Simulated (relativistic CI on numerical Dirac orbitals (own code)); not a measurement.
**One change at a time: Sg79+**

Base calculation: Dirac-Coulomb-Breit CI, orbitals from a KLI potential per configuration, QED by a radiative potential, unscaled Slater integrals.

CI space (outside the closed core [Ne]): 3s²3p⁶3d⁹, 3s²3p⁵3d¹⁰, 3s3p⁶3d¹⁰, 3s²3p⁶3d⁸4s, 3s²3p⁶3d⁸4p, 3s²3p⁶3d⁸4d, 3s²3p⁴3d¹⁰4s, 3s²3p⁵3d⁹4s, 3s²3p⁶3d⁸4f, 3s²3p⁴3d¹⁰4p, 3s²3p⁶3d⁷4s², 3s²3p⁵3d⁹4p, 3s²3p⁴3d¹⁰4d, 3s²3p⁶3d⁷4s4p, 3s3p⁵3d¹⁰4s, 3s²3p⁵3d⁹4d. Levels of other configurations are missing.

The lowest level and the first level of each name with at least 55 % of one term (blank where a level has no safe partner in the second run):

```tsv
Level	Base (eV)	Shift (eV)
3s²3p⁶3d⁹ ²D5/2	0.00	0.00
3s²3p⁶3d⁹ ²D3/2	368.92	0.00
3s²3p⁵3d¹⁰ ²P°3/2	996.54	+0.38
3s²3p⁵3d¹⁰ ²P°1/2	2997.00	+0.38
3s3p⁶3d¹⁰ ²S1/2	3437.47	+0.58
3s²3p⁶3d⁸4s ⁴F9/2	3660.98	+1.55
3s²3p⁶3d⁸4s ²F7/2	3666.49	+1.55
3s²3p⁶3d⁸4s ²S1/2	3713.51	+1.55
3s²3p⁶3d⁸4p ²P°1/2	3896.61	+1.61
3s²3p⁶3d⁸4s ⁴F7/2	4029.91	+1.55
3s²3p⁶3d⁸4s ⁴F5/2	4031.67	+1.55
3s²3p⁶3d⁸4s ²G9/2	4051.48	+1.55
3s²3p⁶3d⁸4s ²G7/2	4053.24	+1.55
3s²3p⁶3d⁸4s ²P1/2	4059.24	+1.55
```

At this charge energies of transitions that change n are usually good to better than 1 %, and those within a shell (Δn = 0) to a few per cent.

Problem. One thing was changed in a second run, which moved the levels as shown. Which?
A. configuration mixing switched off
B. QED terms removed
C. P86 correlation estimate
D. Breit term removed
E. non-relativistic limit

Solution. C. P86 correlation estimate. A correlation estimate moves all levels of a configuration together before mixing; mixed levels move by a weighted share.

LS names give the leading component of a level, which can be under half, so a name can repeat, a term be missing and a line seem to break the LS rules.

Cost: of two timed runs behind this, the shorter took 0.76 s of wall time and the longer 0.77 s, on one thread (processor not recorded).
